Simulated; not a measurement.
`[CH3][Al]([SiH3])[Cl]` + `[OH][Al]([OH])[F]` → `[OH][Al]([F])[O][SiH3]` + `[CH3][AlH][Cl]`  (cleavage of the Si–Al bond)

Isolated molecules relaxed with PBE0-D4/def2-TZVP; ΔE leaves out vibrations. CBS: MP2 limit from def2 TZ/QZ plus the TZ coupled-cluster correction, frozen cores. DFT in def2-TZVPP. B3LYP here is the variant with VWN-RPA as its local correlation; programs differ in this. HSE06 is defined as in plane-wave codes. One conformer a species, not always the lowest.

```
             level  ΔE (kJ/mol)  difference from CCSD(T)/CBS
       LDA (SPW92)        -73.5                         25.9
            PBE-D4        -70.6                         28.8
         revPBE-D4        -72.0                         27.4
           BLYP-D4        -92.8                          6.6
          B3LYP-D4        -99.7                         -0.3
        r2SCANh-D4        -94.9                          4.5
           ωB97M-V       -103.4                         -4.0
            revPBE        -70.6                         28.8
            r2SCAN        -93.4                          6.0
           r2SCANh        -95.2                          4.2
             HSE06        -81.3                         18.1
         CAM-B3LYP       -108.5                         -9.1
           LC-ωPBE        -92.7                          6.7
     CCSD/def2-SVP       -102.0                         -2.6
SCS-MP2/def2-TZVPP       -112.2                        -12.8
      HF/CBS(def2)       -134.7                        -35.3
       CCSD(T)/CBS        -99.4                            0
```

Largest T1 diagnostic among the species: 0.012.

Leaving LDA and LC-ωPBE aside and taking each functional with its dispersion term where it has one, the values, not all of them listed here, spread over 41.9 kJ/mol, from BHLYP-D4 to PBE-D4. From PBE to PBE0 (25 % exact exchange), in def2-TZVPP and without D4, ΔE moves by −10.4 kJ/mol.

CCSD(T)/CBS has its own doubt, a few kJ/mol and more with outer-core shells, so smaller differences from it don't rank the levels.

Wall times of runs on species here (6 to 10 atoms): BLYP-D4/def2-TZVPP single point (4 runs), 1.2 to 1.8 s each; CCSD(T)/def2-SVP single point (4 runs), 1.1 to 2.9 s each; PBE0-D4/def2-TZVPP single point (4 runs), 1.9 to 3.2 s each; r2SCANh-D4/def2-TZVPP single point (4 runs), 2.9 to 3.6 s each; PBE0-D4/def2-TZVP relaxation (4 runs), 8 to 45 s each; PBE0-D4/def2-TZVP vibrational analysis (4 runs), 58 to 81 s each. They ran on 2 to 4 threads of Arm Neoverse V2 (where recorded). Some hosts were shared, and the program was a development build.
